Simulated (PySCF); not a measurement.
## Static response to an electric field

Compound: C4H5F3.
Cartesian coordinates in Å at the GFN2-xTB level; atoms count from 1:
```xyz
12
C4H5F3 angstrom
C     -1.9849    0.2182    0.2367
C     -0.7774   -0.1854    0.5783
C      0.2928   -0.5468   -0.4098
C      1.5403    0.2855   -0.1784
F      2.5245   -0.0423   -1.0329
F      2.0439    0.1306    1.0550
F      1.3204    1.5978   -0.3394
H     -2.7260    0.4686    0.9750
H     -2.2850    0.3103   -0.7940
H     -0.4902   -0.2709    1.6173
H      0.5829   -1.5952   -0.2999
H     -0.0401   -0.3711   -1.4339
```

Level: CAM-B3LYP/def2-SVPD (PySCF), static field, nuclei fixed, core orbitals frozen in the response. The polarisability tensor in these axes (au):

```
x   63.71 -4.23 -0.44
y   -4.23 44.17 -0.09
z   -0.44 -0.09 47.21
```

Diagonalise the tensor; give its mean and Δα, where Δα² is half the sum of the squared differences of the eigenvalues.

Principal values 43.29, 47.21 and 64.60 au; mean 51.70 au = 7.66 Å³ = 8.52 × 10⁻⁴⁰ C²·m²/J; Δα = 19.64 au (38 % of the mean).

What is the dipole moment, and where does it point?

(-2.12, -1.26, -0.25) D, 2.48 D in size, pointing from the negative to the positive side. Measured along this direction, the outermost atoms are F5 and F6 at the negative end and H8 at the positive end.

Refractivity n − 1 of an ideal gas of it at 500 K and 1 atm, from the electronic α?

N = p/kT = 1.4678 × 10¹⁹ cm⁻³, so n − 1 = 2π × N × 7.66 × 10⁻²⁴ cm³ = 707 × 10⁻⁶ at long wavelengths, for an ideal gas.

Along which axes do the principal values lie, and how far do the nuclei extend along each?

Largest value along (0.98, -0.20, -0.02), where the nuclei span 5.29 Å; middle along (0.01, -0.05, 1.00), 3.04 Å; least along (0.20, 0.98, 0.05), 3.27 Å. The strongest response lies along the longest span, while the other two are in reverse order.

Traceless (Buckingham) quadrupole moment about the centre of nuclear charge: eigenvalues?

-2.09, 0.27, 1.82 D·Å. The values depend on the origin, since the dipole doesn't vanish. The electronic extent ⟨r²⟩ about the same centre is 770 bohr², a root-mean-square distance of 1.96 Å for the 56 electrons.

Isolated species at its GFN2-xTB geometry (one conformer only).

The TDDFT CAM-B3LYP/def2-SVPD run behind this (12 atoms in its input) needed 31 s of wall time on one thread (processor not recorded).
